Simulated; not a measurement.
Reactions of C₂HF₃O₂ (`O=COC(F)(F)F`).

Computed with an electronic-structure code on PBE0-D4/def2-TZVP structures; ΔE is electronic, products minus reactants. CCSD(T)/CBS is the MP2 limit (def2-TZVPP, def2-QZVPP) plus CCSD(T) − MP2 in def2-TZVPP, frozen cores. This one scheme is used for every species, atoms too. Functionals use def2-TZVPP. No spin–orbit coupling; open shells (•) take unrestricted orbitals. Spin–orbit coupling would lower the free atoms: a little for C, F, O. Bonds to Se are less sure, by a few kJ/mol each and by 10 to 20 or more in all where they break to atoms, as the def2 sets lack core-valence functions. Scalar relativity is left out up to krypton. One conformer a species, not always the lowest.

```json
{"reaction": "`O=COC(F)(F)F` → `O=C(O)C(F)(F)F`", "ωB97X-V (eV)": "-0.11", "r2SCAN-D4 (eV)": "-0.13", "MP2/CBS(def2) (eV)": "-0.16", "CCSD/CBS(def2) (eV)": "-0.12"}
{"reaction": "`O=COC(F)(F)F` + `[SiH3]C[SeH]` → `O=CC([SiH3])[SeH]` + `OC(F)(F)F`", "ωB97X-V (eV)": "0.10", "r2SCAN-D4 (eV)": "0.07", "MP2/CBS(def2) (eV)": "-0.06", "CCSD/CBS(def2) (eV)": "0.01"}
{"reaction": "`O=COC(F)(F)F` + `C#CS` → `C#CSC=O` + `OC(F)(F)F`", "ωB97X-V (eV)": "-0.01", "r2SCAN-D4 (eV)": "-0.15", "MP2/CBS(def2) (eV)": "-0.18", "CCSD/CBS(def2) (eV)": "-0.06"}
{"reaction": "`O=COC(F)(F)F` → 2 C• + 3 F• + H• + 2 O•", "ωB97X-V (eV)": "36.19", "r2SCAN-D4 (eV)": "36.42", "MP2/CBS(def2) (eV)": "37.92", "CCSD/CBS(def2) (eV)": "35.01"}
{"reaction": "`O=COC(F)(F)F` + `F[SiH2]Cl` → `F[SiH](Cl)C(F)(F)F` + `O=CO`", "ωB97X-V (eV)": "-0.22", "r2SCAN-D4 (eV)": "-0.24", "MP2/CBS(def2) (eV)": "-0.29", "CCSD/CBS(def2) (eV)": "-0.24"}
{"reaction": "`O=COC(F)(F)F` + H₂Se → `FC(F)(F)[SeH]` + `O=CO`", "ωB97X-V (eV)": "0.06", "r2SCAN-D4 (eV)": "0.02", "MP2/CBS(def2) (eV)": "-0.05", "CCSD/CBS(def2) (eV)": "0.04"}
```

Problem. Give the CCSD(T)/CBS values in the same order. (Estimate.)

Solution. The calculation gave: -0.13, 0.00, -0.11, 35.96, -0.26, 0.02 eV.

Largest T1 diagnostic: 0.017, for `C#CSC=O`.

Wall times of runs on species here (3 to 11 atoms): PBE0-D4/def2-TZVPP single point (12 runs), 0.56 to 6.5 s each on 2 to 4 threads; wB97X-V/def2-TZVPP single point (12 runs), 1.3 to 12 s each on 2 to 4 threads; CCSD(T)/def2-TZVPP single point (12 runs), 1.4 s to 5.8 min each on 2 to 4 threads; CCSD(T)/def2-QZVPP single point (4 runs), 7.5 s to 8 min each on 2 threads, plus one NVIDIA H100 GPU for one of the runs. They ran on various AMD EPYC and Arm Neoverse processors (where recorded). Some hosts and some GPUs were shared with other jobs. The program was a development build.
